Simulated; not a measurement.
Values are calculated unless marked as measured or tabulated.
Q: Valence configurations of Th I (all share [Rn]). Code: a radial shooting solver on a logarithmic mesh with Libxc functionals. Model: scalar-relativistic Kohn-Sham, SCAN, spin-polarised, spherical densities, finite nucleus; open shells are filled with parallel spins first (spin-orbit coupling, left out, can overturn this in heavy ions); meta-GGA in the generalised Kohn-Sham scheme; Fermi nuclear charge, rms radius 5.7848 fm. Order these by energy: 5f0.5 6d2 7s1.5; 5f1 6d1 7s2; 7s2 7p2; 6d2 7s1 7p1; 6d1 7s2 7p1; 6d2.5 7s1.5; 6d2 7s2; 5f0.5 6d1.5 7s2; 6d2 7s1.5 7p0.5.

A: From the lowest, in eV above it: 6d2 7s2 0.000; 6d2.5 7s1.5 0.041; 5f0.5 6d1.5 7s2 0.053; 5f0.5 6d2 7s1.5 0.222; 5f1 6d1 7s2 0.524; 6d2 7s1.5 7p0.5 1.127; 6d2 7s1 7p1 1.811; 6d1 7s2 7p1 2.611; 7s2 7p2 5.639. NIST lists [Rn] 6d2 7s2 as the ground configuration; this level of theory agrees among the configurations tried. The energies are those of spherical high-spin densities, not of single terms. No valid solution was reached for [Rn] 5f2 6d2.

Cost: 10 timed runs behind this (1 unconverged or failed) lasted 0.45 to 1.7 s of wall time each (median 0.74 s), on one thread (processor not recorded).
